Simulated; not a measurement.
All-electron atom: Bi+ in [Hg] 6p2. Method: scalar-relativistic Kohn-Sham, LDA (Slater exchange, Perdew-Wang correlation), spin-polarised, spherical densities, finite nucleus; open shells are filled with parallel spins first (spin-orbit coupling, left out, can overturn this in heavy ions); Fermi nuclear charge, rms radius 5.5211 fm; computed with a radial shooting solver on a logarithmic mesh with Libxc functionals.

X-ray form factor f0, the Fourier transform of the density (f0(0) = 82):

sin(theta)/lambda (1/angstrom)  f0 (electrons)
0.05                                    80.931
0.1                                     78.105
0.15                                    74.323
0.2                                     70.255
0.25                                    66.249
0.3                                     62.437
0.4                                     55.533
0.5                                     49.631
0.6                                     44.659
0.8                                     36.823
1                                       30.745
1.25                                    24.759
1.5                                     20.382
2                                       15.435

The run behind this took 0.28 s of wall time on one thread (processor not recorded).
